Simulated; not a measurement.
Kr, 36 electrons, occupied as [Ar] 3d10 4p6 4f2 (not the ground configuration).

Calculated with a radial shooting solver on a logarithmic mesh with Libxc functionals: scalar-relativistic Kohn-Sham, revPBE, spin-polarised, spherical densities, finite nucleus; open shells are filled with parallel spins first; Fermi nuclear charge, rms radius 4.1884 fm.

Energy parts (eV):
part                       energy
total                  -75866.669
kinetic                 77601.759
electron-nucleus      -182267.578
Hartree                 31408.263
exchange-correlation    -2609.113

Orbitals (lengths in bohr, moments of r in powers of bohr):
| orbital | occ. | eigenvalue (eV) | <r^4> | <1/r> |
|---|---|---|---|---|
| 1s up | 1 | -14182.20 | 0.00001385 | 36.77 |
| 1s down | 1 | -14182.20 | 0.00001385 | 36.77 |
| 2s up | 1 | -1887.254 | 0.002722 | 8.165 |
| 2s down | 1 | -1887.255 | 0.002722 | 8.165 |
| 2p up | 3 | -1671.037 | 0.001970 | 7.984 |
| 2p down | 3 | -1671.038 | 0.001970 | 7.984 |
| 3s up | 1 | -286.5352 | 0.1644 | 2.701 |
| 3s down | 1 | -286.5355 | 0.1644 | 2.701 |
| 3p up | 3 | -217.6592 | 0.1951 | 2.549 |
| 3p down | 3 | -217.6595 | 0.1951 | 2.549 |
| 3d up | 5 | -103.7305 | 0.2982 | 2.277 |
| 3d down | 5 | -103.7308 | 0.2982 | 2.277 |
| 4p up | 3 | -26.2244 | 18.05 | 0.7672 |
| 4p down | 3 | -26.2125 | 18.13 | 0.7674 |
| 4f up | 2 | -0.6947 | 20270 | 0.1114 |

The highest occupied level is 4f up at -0.695 eV. The density falls to 0.001 e/bohr^3 at r = 3.60 bohr.

Empty levels of this run are not shown, since the potential may be unsettled where no density lies.

Cost: the run behind this took 0.32 s on one thread (processor not recorded).
